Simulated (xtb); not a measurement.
C$_{3}$H$_{7}$Se, charge -1, singlet, geometry from GFN2-xTB (a state made from the parent by changing its charge); GFN2-xTB (xtb).

Starting point, a job that works:

Input for xtb:
```
$ xtb mol.xyz --gfn 2 --chrg -1 --uhf 0 --json

# file mol.xyz
11

C     -0.60067683    -1.59992998     1.03991767
C      0.33862796    -0.43063257     0.81747139
C      1.73280627    -0.89550214     0.44438238
Se    -0.38047980     0.76682517    -0.58379443
H     -0.23341993    -2.23811967     1.84917560
H     -0.67734157    -2.19179644     0.12915845
H     -1.59536674    -1.24037462     1.29536292
H      0.38319247     0.18624640     1.72176246
H      2.15529599    -1.51701824     1.23954418
H      1.69574969    -1.47541176    -0.47648536
H      2.38365884    -0.03919325     0.27986375
```

It converges to -13.40904 Eh.

Edit:
```diff
-$ xtb mol.xyz --gfn 2 --chrg -1 --uhf 0 --json
+$ xtb mol.xyz --gfn 3 --chrg -1 --uhf 0 --json
```

Predict the outcome of the edited job.

--gfn 3 names no method. The program accepts it and gives the same energy as the correct input, -13.40904 Eh, so here the slip does no harm.

Edit:
```diff
-$ xtb mol.xyz --gfn 2 --chrg -1 --uhf 0 --json
+$ xtb mol.xyz --gfn 2 --chrg -1 --uhf 0 --charge=0 --json
```

What happens when this is run?

An option is misspelt. The program ignores the option; the run is otherwise unchanged.

Edit:
```diff
-$ xtb mol.xyz --gfn 2 --chrg -1 --uhf 0 --json
+$ xtb mol.xyz --gfn 2 --chrg 0 --uhf 0 --json
```

Predict the outcome of the edited job.

The charge was typed as 0. The run ends without an error, but with the wrong result: -13.14061 Eh against -13.40904 Eh for the correct input (168.4 kcal/mol). Signs: gap 4.77 eV in place of 4.61 eV; gradient norm 0.010 Eh/bohr in place of 0.000 Eh/bohr.

Edit:
```diff
-H      1.69574969    -1.47541176    -0.47648536
+H     1.71613081   -1.15646147    0.02999190
```

What does the program do after this edit?

Atom 10 was placed far too close to atom 3. The run ends without an error, but with the wrong result: -12.29044 Eh against -13.40904 Eh for the correct input (701.9 kcal/mol). The sign is the gradient norm, 5.701 Eh/bohr in place of 0.000 Eh/bohr; the gap hardly moves (4.62 eV in place of 4.61 eV).
